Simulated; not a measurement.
Results of a calculation; reference values are marked as such.
All-electron atom: Fm3+ in [Rn] 5f(up 5.5, down 5.5) (fractional occupations, a model configuration). Code: a radial shooting solver on a logarithmic mesh with Libxc functionals. Model: scalar-relativistic Kohn-Sham, BLYP, spin-polarised, spherical densities, finite nucleus; Fermi nuclear charge, rms radius 5.89 fm (estimated from 0.836 A^(1/3) + 0.57 fm).

Normalised radial functions P(r) = r R(r), r in bohr:

r	5d	6s	5f
0.0025	0.0005	0.1380	0.0000
0.003334	0.0010	0.1481	0.0000
0.004483	0.0022	0.1504	0.0000
0.005979	0.0045	0.1395	0.0000
0.008039	0.0096	0.1084	0.0001
0.01072	0.0196	0.0535	0.0003
0.01441	0.0399	-0.0286	0.0009
0.01923	0.0770	-0.1223	0.0023
0.02585	0.1437	-0.2020	0.0063
0.03448	0.2459	-0.2152	0.0160
0.04635	0.3857	-0.1145	0.0391
0.06182	0.5168	0.0882	0.0863
0.08312	0.5484	0.2829	0.1764
0.1109	0.3516	0.2601	0.3114
0.149	-0.1256	-0.0643	0.4700
0.1988	-0.6378	-0.3976	0.5558
0.2673	-0.7393	-0.2760	0.4406
0.3565	-0.1448	0.2942	0.0625
0.4793	0.8180	0.6062	-0.4896
0.6392	1.3511	0.1004	-0.9246
0.8594	1.1495	-0.7587	-1.0474
1.146	0.6142	-1.0934	-0.8765
1.541	0.2030	-0.8009	-0.5795
2.055	0.0417	-0.3584	-0.3156
2.763	0.0043	-0.0917	-0.1333
3.686	0.0002	-0.0130	-0.0424
4.955	0.0000	-0.0007	-0.0081

5d: eigenvalue -167.18 eV, 2 radial nodes at r = 0.139, 0.373 bohr, <r> = 0.742 bohr, 90 % of the charge inside 1.08 bohr. 6s: eigenvalue -89.077 eV, 5 radial nodes at r = 0.0131, 0.0551, 0.142, 0.311, 0.661 bohr, <r> = 1.24 bohr, 90 % of the charge inside 1.76 bohr. 5f: eigenvalue -34.647 eV, 1 radial node at r = 0.369 bohr, <r> = 1.06 bohr, 90 % of the charge inside 1.69 bohr.

The calculation behind this took 0.47 s of wall time on one thread (processor not recorded).
